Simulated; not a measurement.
# Interaction energy ladder

The pair of F⁻ (SMILES [F-], atom 1) and CH6OSi (SMILES CO[SiH3], atoms 2–10), both closed shells, in one local arrangement (a lower one may exist), relaxed at PBE0-D4/def2-TZVPD:

F1  (-1.144, -0.469, -2.560)
C2  (0.361, 0.201, 1.457)
O3  (0.931, 0.228, 0.209)
Si4  (-0.160, -0.133, -1.173)
H5  (-0.465, 0.934, 1.566)
H6  (1.108, 0.436, 2.232)
H7  (-0.072, -0.789, 1.708)
H8  (1.032, 0.064, -2.068)
H9  (-1.079, 1.012, -0.787)
H10  (-0.512, -1.485, -0.583)
(Å)

Basis: def2-TZVPPD, with def2-QZVPPD for the basis limit; cores frozen in the correlated methods. B3LYP uses VWN-RPA correlation. Extrapolation: Hartree–Fock as exp(−7.88 √X), correlation as X^−2.97. Interaction energies count from these two fragments, frozen as in the pair, with the counterpoise correction; negative means bound.

(1) What is the interaction energy by CCSD(T) at an estimated basis limit (MP2 extrapolated from triple and quadruple zeta, plus CCSD(T) − MP2 in triple zeta)? (To be estimated.)

(2) Which atoms make the shortest contact between the fragments?

T1 diagnostic: at most 0.023.

## Answers

(1) Computed: -336.6 kJ/mol. Hartree–Fock alone gives -339.2 kJ/mol at the basis limit. It counts from the two fragments frozen as in the pair.

The same quantity by other methods in triple zeta, and each one's difference from that estimate:
```
   method  E_int (kJ/mol)  difference
   PBE-D4          -313.7        22.9
revPBE-D4          -307.2        29.4
  BLYP-D4          -298.5        38.1
r2SCAN-D4          -338.3        -1.7
   B97M-V          -343.6        -7.0
  PBE0-D4          -334.5         2.1
 B3LYP-D4          -319.3        17.3
 HSE06-D4          -334.4         2.2
  wB97X-V          -330.2         6.4
  wB97M-V          -334.0         2.6
   B2PLYP          -317.8        18.8
       HF          -335.4         1.2
      MP2          -324.0        12.6
     CCSD          -327.0         9.6
  CCSD(T)          -324.7        11.9
```
Differences are method less estimate.

(2) F1 and Si4, 1.73 Å apart.

Energy to bend the free fragments (PBE0-D4 minima) into their shapes in the pair, CCSD(T)/def2-TZVPPD: CH6OSi 123.8 kJ/mol. This must be added to the interaction energy to get the binding energy from relaxed fragments.

Basis-set superposition shift (counterpoise-corrected less uncorrected): CCSD(T) 8.6; MP2 8.5; HF 0.8; PBE0-D4 0.9; wB97M-V 0.7 kJ/mol.

For scale, one of the runs: CCSD(T)/def2-TZVPPD, 267 basis functions, launched by `dft run in.yaml --threads 4 --pin off --events-out ev --progress --plain --max-ram 9574MiB`. The run took 55 s on 4 CPU threads of an Intel Xeon 6975P-C (shared host), with 7.6 GiB of host memory at its peak.
